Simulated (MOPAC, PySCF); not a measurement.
C8H24Bi4 with the pieces (SMILES) [CH3][Bi]([CH3])[Bi]([CH3])[CH3], neutral singlet in the gas phase. In the def2 sets core potentials replace the inner electrons of Bi.

Z-matrix (Å, degrees):
```
Bi
C 1 2.3062
H 2 1.0983 1 109.61
H 2 1.0990 3 109.95 1 -119.07
H 2 1.0992 3 109.98 4 -120.94
C 1 2.3064 2 93.09 3 -45.39
H 6 1.0983 1 109.63 2 44.86
H 6 1.0989 7 109.93 1 119.10
H 6 1.0992 7 109.99 8 120.95
Bi 1 3.0279 2 92.98 3 46.92
C 10 2.3093 1 92.45 2 91.25
H 11 1.0985 10 109.53 1 46.96
H 11 1.0993 12 109.90 10 119.93
H 11 1.0993 12 109.83 13 120.59
C 10 2.3096 11 92.70 12 -44.81
H 15 1.0985 10 109.56 11 44.23
H 15 1.0992 16 109.81 12 90.11
H 15 1.0993 16 109.92 17 120.60
Bi 8 3.6033 6 119.24 7 -131.92
C 19 2.3062 8 87.47 6 -76.47
H 20 1.0983 19 109.60 8 176.30
H 20 1.0990 21 109.96 19 119.07
H 20 1.0992 21 109.98 22 120.94
C 19 2.3064 20 93.09 21 45.41
H 24 1.0983 19 109.63 20 -44.85
H 24 1.0989 25 109.93 19 -119.11
H 24 1.0992 25 109.99 26 -120.95
Bi 19 3.0279 20 92.99 21 -46.92
C 28 2.3093 19 92.44 20 -91.29
H 29 1.0985 28 109.53 19 -46.97
H 29 1.0993 30 109.90 28 -119.92
H 29 1.0993 30 109.83 31 -120.59
C 28 2.3096 29 92.70 30 44.80
H 33 1.0985 28 109.56 29 -44.24
H 33 1.0992 34 109.81 30 -90.11
H 33 1.0993 34 109.92 35 -120.60
```
Charge 0, spin multiplicity 1.

All levels are single points at this geometry (B3LYP-D3(BJ)/def2-SVP); Pople sets use spherical d functions. Orbital energies aren't observables, and empty levels follow the basis.

```
level                                  HOMO (eV)  LUMO (eV)  gap (eV)  dipole (D)  vertical IE, Delta-SCF (eV)
-------------------------------------  ---------  ---------  --------  ----------  ---------------------------
CAM-B3LYP-D3(BJ)/def2-SVP in PySCF         -6.38      -0.63      5.76        0.00                         6.78
PBE-D3(BJ)/def2-SVP in PySCF               -4.66      -1.91      2.75        0.00                         6.39
B3LYP/6-31G* (LANL2DZ on Bi) in PySCF      -5.24      -1.52      3.72        0.00                         6.56
PBE/6-31G* (LANL2DZ on Bi) in PySCF        -4.67      -1.92      2.75        0.00                         6.40
HF/6-31G* (LANL2DZ on Bi) in PySCF         -6.83       0.94      7.77        0.00                            –
PM6 in MOPAC                               -6.59       0.74      7.33        0.00                            –
```
